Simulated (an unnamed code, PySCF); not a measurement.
Reaction R1 → P1, each structure at its B3LYP-D3(BJ)/def2-TZVP stationary point, reached from a drawn start; harmonic modes at that level show minima.
P1, B3H5N3 (SMILES B1[N]BNBN1) (charge 0, multiplicity 2):
```xyz
11

B      1.590     0.189     0.000
N      0.757     1.311     0.000
B     -0.632     1.471     0.000
N     -1.305     0.195     0.000
B     -0.609    -1.054     0.000
N      0.821    -1.032     0.000
H      2.779     0.211     0.000
H     -1.207     2.513     0.000
H     -2.313     0.190     0.000
H     -1.205    -2.086     0.000
H      1.321    -1.908     0.000
```
R1, B3H5N3 (SMILES [B]1NBNBN1) (charge 0, multiplicity 2):
| atom | x (Å) | y (Å) | z (Å) |
|---|---|---|---|
| B | 1.6607 | 0.0000 | 0.0000 |
| N | 0.9472 | 1.2258 | 0.0000 |
| B | -0.4847 | 1.2571 | 0.0000 |
| N | -1.1608 | 0.0000 | 0.0000 |
| B | -0.4847 | -1.2571 | 0.0000 |
| N | 0.9472 | -1.2258 | 0.0000 |
| H | 1.4530 | 2.0962 | 0.0000 |
| H | -1.0819 | 2.2885 | 0.0000 |
| H | -2.1677 | 0.0000 | 0.0000 |
| H | -1.0819 | -2.2885 | 0.0000 |
| H | 1.4530 | -2.0962 | 0.0000 |

Quantity: the reaction energy.

P less R. No zero-point or thermal terms; open shells are unrestricted.

Correlated levels freeze the cores. CBS: X⁻³ extrapolation of the correlation energy, Hartree–Fock from the larger set.

Programs: unnamed code (Gaussian basis) for Hartree–Fock, density functionals and correlated methods; PySCF for the D3/D4 terms. No computed number here is a measurement.

Costs are ratios of core time to PBE/def2-TZVPP (roughly 12 s), for whole runs (searches for the state included, and forces where a run took them) on one shared machine, so rough; each difference counts from 57.6 kJ/mol (MP2/CBS(cc-pVTZ, cc-pVQZ) + ΔCCSD(T)/cc-pVTZ, a level with limits of its own).

A star marks coupled-cluster runs past 200 virtual orbitals, where the program's memory plan changes under this machine's limit, so their costs aren't comparable with smaller runs.

```tsv
level	basis functions	cost
SVWN5/def2-TZVPP	256	×0.9
PBE/def2-TZVPP	256	×1
PBE-D3(BJ)/def2-TZVPP	256	×1
revPBE/def2-TZVPP	256	×1
B3LYP/def2-TZVPP	256	×1
B3LYP-D3(BJ)/def2-TZVPP	256	×1
BHLYP/def2-TZVPP	256	×1
CAM-B3LYP/def2-TZVPP	256	×1
CAM-B3LYP-D3(BJ)/def2-TZVPP	256	×1
B97M-V/def2-TZVPP	256	×2
CCSD(T)/cc-pVDZ	109	×3
CCSD(T)/cc-pVTZ	250	×20*
```

### Question
Which is the cheapest listed level whose difference stays within 4.2 kJ/mol?

### Answer
SVWN5/def2-TZVPP (2.9 kJ/mol, cost ×0.9).

### Question
With a budget of 10 times the cost of PBE/def2-TZVPP, which level comes closest?

### Answer
SVWN5/def2-TZVPP, at 2.9 kJ/mol; next is PBE-D3(BJ)/def2-TZVPP at -7.3 kJ/mol.

Each difference (kJ/mol): SVWN5/def2-TZVPP 2.9; PBE/def2-TZVPP -8.3; PBE-D3(BJ)/def2-TZVPP -7.3; revPBE/def2-TZVPP -11.1; B3LYP/def2-TZVPP -14.5; B3LYP-D3(BJ)/def2-TZVPP -12.6; BHLYP/def2-TZVPP -14.9; CAM-B3LYP/def2-TZVPP -9.8; CAM-B3LYP-D3(BJ)/def2-TZVPP -8.9; B97M-V/def2-TZVPP -16.4; CCSD(T)/cc-pVDZ -8.6; CCSD(T)/cc-pVTZ -2.7.

The unnamed code is a program for electronic structure.
